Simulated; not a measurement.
Input (B3LYP-D3(BJ)/def2-TZVP):

Input:
```yaml
crystal:
  periodic: [false, false, false]
  atoms:
    - {symbol: O, position_ang: [1.13832749, 0.09842861, -0.43021201]}
    - {symbol: B, position_ang: [-0.00473980, -0.00158993, -0.00577259]}
    - {symbol: O, position_ang: [-1.15121847, -0.09696577, 0.41018126]}
    - {symbol: H, position_ang: [2.03951863, 0.12686580, -0.74612254]}
    - {symbol: H, position_ang: [-2.04658084, -0.13884671, 0.74169722]}
basis:
  gaussian:
    orbitals: def2-TZVP
hamiltonian:
  xc: b3lyp
  dispersion: d3bj
total_charge: 1
relax: {f_tol: 0.002, max_steps: 150}
```

Output:

```
Functional definition: B3LYP
integrals: 0.02 GiB planned
559 factors; their error is unknown
mean field: 0.25 GiB planned
mean field evaluation 1: about -4780.2514 eV, gradient 1.1e2 eV
mean field evaluation 2: about -4756.4914 eV, gradient 1.6e2 eV
mean field evaluation 4: about -4798.7960 eV, gradient 4.4e0 eV
mean field evaluation 8: about -4798.8352 eV, gradient 1.5e-2 eV
mean field evaluation 16: about -4798.8469 eV, gradient 1.9e-5 eV
mean field -4798.84694689 eV, -176.3543725228 hartree, gradient 1.9e-5 eV, S^2 0.000000; 0 other end points of the search recorded, 0 dependent functions left out
the calculation of the forces begins
reference -4798.84710265 eV, -176.3543782469 hartree; 11, 11 occupied and 94, 94 virtual orbitals, 559 factors
relax step   1: F+E_penalty+E_count = -4798.92900233 eV  Δ(F+E_penalty+E_count) = +0.000e0 eV  max|allowed force component| = 7.462e-1 eV/Å  Δτ_max = 0.0000 Å  (28 SCF iters, accepted)
these checks for a lower state are left out or cut short: starts, cluster_reference, orbital_swaps, neighbouring_geometries, increment
integrals: 0.02 GiB planned
559 factors; their error is unknown
mean field: 0.25 GiB planned
mean field -4798.86290998 eV, -176.3549591555 hartree, gradient 4.9e-6 eV, S^2 0.000000; 0 other end points of the search recorded, 0 dependent functions left out
the calculation of the forces begins
reference -4798.86306637 eV, -176.3549649030 hartree; 11, 11 occupied and 94, 94 virtual orbitals, 559 factors
relax step   2: F+E_penalty+E_count = -4798.94469132 eV  Δ(F+E_penalty+E_count) = -1.569e-2 eV  max|allowed force component| = 8.947e-2 eV/Å  Δτ_max = 0.0155 Å  (32 SCF iters, accepted)
these checks for a lower state are left out or cut short: starts, cluster_reference, orbital_swaps, neighbouring_geometries, increment
integrals: 0.02 GiB planned
559 factors; their error is unknown
mean field: 0.25 GiB planned
mean field -4798.86358582 eV, -176.3549839924 hartree, gradient 7.0e-6 eV, S^2 0.000000; 0 other end points of the search recorded, 0 dependent functions left out
the calculation of the forces begins
reference -4798.86374239 eV, -176.3549897461 hartree; 11, 11 occupied and 94, 94 virtual orbitals, 559 factors
relax step   3: F+E_penalty+E_count = -4798.94530809 eV  Δ(F+E_penalty+E_count) = -6.168e-4 eV  max|allowed force component| = 5.535e-2 eV/Å  Δτ_max = 0.0039 Å  (32 SCF iters, accepted)
these checks for a lower state are left out or cut short: starts, cluster_reference, orbital_swaps, neighbouring_geometries, increment
integrals: 0.02 GiB planned
559 factors; their error is unknown
mean field: 0.25 GiB planned
mean field evaluation 32: about -4798.8572 eV, gradient 2.7e-2 eV
mean field -4798.86823106 eV, -176.3551547016 hartree, gradient 5.5e-6 eV, S^2 0.000000; 0 other end points of the search recorded, 0 dependent functions left out
the calculation of the forces begins
reference -4798.86838860 eV, -176.3551604913 hartree; 11, 11 occupied and 94, 94 virtual orbitals, 559 factors
relax step   4: F+E_penalty+E_count = -4798.94999304 eV  Δ(F+E_penalty+E_count) = -4.685e-3 eV  max|allowed force component| = 3.961e-1 eV/Å  Δτ_max = 0.0305 Å  (32 SCF iters, accepted)
these checks for a lower state are left out or cut short: starts, cluster_reference, orbital_swaps, neighbouring_geometries, increment
integrals: 0.02 GiB planned
559 factors; their error is unknown
mean field: 0.24 GiB planned
mean field -4798.94091986 eV, -176.3578259660 hartree, gradient 7.8e-6 eV, S^2 0.000000; 0 other end points of the search recorded, 0 dependent functions left out
the calculation of the forces begins
reference -4798.94108393 eV, -176.3578319952 hartree; 11, 11 occupied and 94, 94 virtual orbitals, 559 factors
relax step   5: F+E_penalty+E_count = -4799.02306619 eV  Δ(F+E_penalty+E_count) = -7.307e-2 eV  max|allowed force component| = 1.026e0 eV/Å  Δτ_max = 0.1449 Å  (34 SCF iters, accepted)
these checks for a lower state are left out or cut short: starts, cluster_reference, orbital_swaps, neighbouring_geometries, increment
integrals: 0.02 GiB planned
559 factors; their error is unknown
mean field: 0.24 GiB planned
mean field -4798.98342643 eV, -176.3593880535 hartree, gradient 8.8e-6 eV, S^2 0.000000; 0 other end points of the search recorded, 0 dependent functions left out
the calculation of the forces begins
reference -4798.98359118 eV, -176.3593941078 hartree; 11, 11 occupied and 94, 94 virtual orbitals, 559 factors
relax step   6: F+E_penalty+E_count = -4799.06580438 eV  Δ(F+E_penalty+E_count) = -4.274e-2 eV  max|allowed force component| = 5.042e-1 eV/Å  Δτ_max = 0.1286 Å  (36 SCF iters, accepted)
these checks for a lower state are left out or cut short: starts, cluster_reference, orbital_swaps, neighbouring_geometries, increment
integrals: 0.02 GiB planned
559 factors; their error is unknown
mean field: 0.24 GiB planned
mean field -4798.99926675 eV, -176.3599701746 hartree, gradient 1.0e-5 eV, S^2 0.000000; 0 other end points of the search recorded, 0 dependent functions left out
the calculation of the forces begins
reference -4798.99943312 eV, -176.3599762883 hartree; 11, 11 occupied and 94, 94 virtual orbitals, 559 factors
relax step   7: F+E_penalty+E_count = -4799.08178741 eV  Δ(F+E_penalty+E_count) = -1.598e-2 eV  max|allowed force component| = 8.044e-1 eV/Å  Δτ_max = 0.0724 Å  (29 SCF iters, accepted)
these checks for a lower state are left out or cut short: starts, cluster_reference, orbital_swaps, neighbouring_geometries, increment
integrals: 0.02 GiB planned
559 factors; their error is unknown
mean field: 0.25 GiB planned
mean field evaluation 64: about -4798.9839 eV, gradient 2.3e-1 eV
mean field -4798.98399290 eV, -176.3594088710 hartree, gradient 1.4e-5 eV, S^2 0.000000; 0 other end points of the search recorded, 0 dependent functions left out
the calculation of the forces begins
reference -4798.98415913 eV, -176.3594149798 hartree; 11, 11 occupied and 94, 94 virtual orbitals, 559 factors
relax step   8: F+E_penalty+E_count = -4799.06722456 eV  Δ(F+E_penalty+E_count) = +1.456e-2 eV  max|allowed force component| = 4.153e-1 eV/Å  Δτ_max = 0.2000 Å  (35 SCF iters, rejected (line search))
these checks for a lower state are left out or cut short: starts, cluster_reference, orbital_swaps, neighbouring_geometries, increment
integrals: 0.02 GiB planned
559 factors; their error is unknown
mean field: 0.24 GiB planned
mean field -4799.01901980 eV, -176.3606960856 hartree, gradient 1.1e-5 eV, S^2 0.000000; 0 other end points of the search recorded, 0 dependent functions left out
the calculation of the forces begins
reference -4799.01918575 eV, -176.3607021842 hartree; 11, 11 occupied and 94, 94 virtual orbitals, 559 factors
relax step   9: F+E_penalty+E_count = -4799.10195296 eV  Δ(F+E_penalty+E_count) = -2.017e-2 eV  max|allowed force component| = 2.342e-1 eV/Å  Δτ_max = 0.0995 Å  (34 SCF iters, accepted)
these checks for a lower state are left out or cut short: starts, cluster_reference, orbital_swaps, neighbouring_geometries, increment
integrals: 0.02 GiB planned
559 factors; their error is unknown
mean field: 0.25 GiB planned
mean field -4799.02585684 eV, -176.3609473424 hartree, gradient 1.2e-5 eV, S^2 0.000000; 0 other end points of the search recorded, 0 dependent functions left out
the calculation of the forces begins
reference -4799.02602295 eV, -176.3609534469 hartree; 11, 11 occupied and 94, 94 virtual orbitals, 559 factors
relax step  10: F+E_penalty+E_count = -4799.10897695 eV  Δ(F+E_penalty+E_count) = -7.024e-3 eV  max|allowed force component| = 2.659e-1 eV/Å  Δτ_max = 0.0653 Å  (30 SCF iters, accepted)
these checks for a lower state are left out or cut short: starts, cluster_reference, orbital_swaps, neighbouring_geometries, increment
integrals: 0.02 GiB planned
559 factors; their error is unknown
mean field: 0.25 GiB planned
mean field -4799.02754382 eV, -176.3610093378 hartree, gradient 1.2e-5 eV, S^2 0.000000; 0 other end points of the search recorded, 0 dependent functions left out
the calculation of the forces begins
reference -4799.02771037 eV, -176.3610154583 hartree; 11, 11 occupied and 94, 94 virtual orbitals, 559 factors
relax step  11: F+E_penalty+E_count = -4799.11061751 eV  Δ(F+E_penalty+E_count) = -1.641e-3 eV  max|allowed force component| = 2.539e-1 eV/Å  Δτ_max = 0.0314 Å  (30 SCF iters, accepted)
these checks for a lower state are left out or cut short: starts, cluster_reference, orbital_swaps, neighbouring_geometries, increment
integrals: 0.02 GiB planned
559 factors; their error is unknown
mean field: 0.25 GiB planned
mean field evaluation 96: about -4799.0286 eV, gradient 1.2e-5 eV
mean field -4799.02856100 eV, -176.3610467185 hartree, gradient 1.2e-5 eV, S^2 0.000000; 0 other end points of the search recorded, 0 dependent functions left out
the calculation of the forces begins
reference -4799.02872767 eV, -176.3610528435 hartree; 11, 11 occupied and 94, 94 virtual orbitals, 559 factors
relax step  12: F+E_penalty+E_count = -4799.11160618 eV  Δ(F+E_penalty+E_count) = -9.887e-4 eV  max|allowed force component| = 2.790e-2 eV/Å  Δτ_max = 0.0107 Å  (32 SCF iters, accepted)
these checks for a lower state are left out or cut short: starts, cluster_reference, orbital_swaps, neighbouring_geometries, increment
integrals: 0.02 GiB planned
559 factors; their error is unknown
mean field: 0.24 GiB planned
mean field -4799.02862930 eV, -176.3610492283 hartree, gradient 1.3e-5 eV, S^2 0.000000; 0 other end points of the search recorded, 0 dependent functions left out
the calculation of the forces begins
reference -4799.02879589 eV, -176.3610553506 hartree; 11, 11 occupied and 94, 94 virtual orbitals, 559 factors
relax step  13: F+E_penalty+E_count = -4799.11167297 eV  Δ(F+E_penalty+E_count) = -6.678e-5 eV  max|allowed force component| = 1.367e-3 eV/Å  Δτ_max = 0.0025 Å  (31 SCF iters, accepted)
integrals: 0.02 GiB planned
559 factors; their error is unknown
mean field: 0.24 GiB planned
mean field -4799.02862930 eV, -176.3610492283 hartree, gradient 7.4e-5 eV, S^2 0.000000; 1 other end points of the search recorded, 0 dependent functions left out
the calculation of the forces begins
reference -4799.02879589 eV, -176.3610553506 hartree; 11, 11 occupied and 94, 94 virtual orbitals, 559 factors
Total energy: -4799.11183956 eV, -176.3641071491 hartree
Atom 0 at     1.074409     0.316198    -0.592390 Å, force    -0.001367     0.000048     0.000496 eV/Å
Atom 1 at    -0.043896     0.001947    -0.112146 Å, force     0.000740    -0.000291     0.000169 eV/Å
Atom 2 at    -1.215162    -0.306674     0.223739 Å, force     0.000217     0.000121    -0.000173 eV/Å
Atom 3 at     1.982444    -0.003245    -0.473144 Å, force     0.000229    -0.000052    -0.000210 eV/Å
Atom 4 at    -1.822488    -0.020333     0.923712 Å, force     0.000180     0.000174    -0.000282 eV/Å
Dipole moment:     0.137781    -0.015095     0.375567 e Å
```
